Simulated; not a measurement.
Np XVI, configuration [Xe] 4f14 5d10.

All-electron calculation, Dirac Kohn-Sham, PBE, spin-unpolarised, spherical densities, finite nucleus; Fermi nuclear charge, rms radius 5.7436 fm. Program: a radial shooting solver on a logarithmic mesh with Libxc functionals.

Energy parts (eV):
total: -783669.38
kinetic: 964144.15
electron-nucleus: -2005857.80
Hartree: 271071.62
exchange-correlation: -13027.36

Orbitals (lengths in bohr, moments of r in powers of bohr):
orbital	occ.	eigenvalue (eV)	<r>
1s1/2	2	-118997.4	0.01344
2s1/2	2	-22529.46	0.05562
2p1/2	2	-21765.62	0.04494
2p3/2	4	-17726.80	0.05531
3s1/2	2	-5902.285	0.1448
3p1/2	2	-5549.405	0.1359
3p3/2	4	-4616.039	0.1545
3d3/2	4	-4050.453	0.1332
3d5/2	6	-3862.146	0.1386
4s1/2	2	-1704.809	0.3143
4p1/2	2	-1544.195	0.3123
4p3/2	4	-1298.947	0.3488
4d3/2	4	-1041.430	0.3450
4d5/2	6	-996.3795	0.3558
4f5/2	6	-658.0658	0.3434
4f7/2	8	-646.1672	0.3487
5s1/2	2	-573.7998	0.6469
5p1/2	2	-509.9913	0.6692
5p3/2	4	-448.8534	0.7405
5d3/2	4	-352.7772	0.8056
5d5/2	6	-342.9788	0.8271
5f5/2	0	-233.4271	0.9877
5f7/2	0	-231.5501	0.9980
6s1/2	0	-265.1157	1.231
6p1/2	0	-240.5306	1.295
6p3/2	0	-221.7225	1.401
6d3/2	0	-184.4304	1.554
6d5/2	0	-181.2159	1.582

The highest occupied level is 5d5/2 at -342.98 eV. Summed over all electrons, <r^2> = 16.77 bohr^2, which gives a Langevin (diamagnetic) susceptibility term of -13.3 x 10^-6 cm^3/mol. For comparison, the ionisation energy in NIST's Atomic Spectra Database is 355 eV (theoretical). In exact Kohn-Sham theory the highest level is minus the ionisation energy; the functional's error, spin-orbit coupling or QED terms that a run lacks, the filling of open shells and the uncertainty of a tabulated value can all part the two. The electron density at the nucleus is 6.752e+06 e/bohr^3. The density falls to 0.001 e/bohr^3 at r = 1.96 bohr.

The calculation behind this took 0.23 s (wall time) on one thread (processor not recorded).
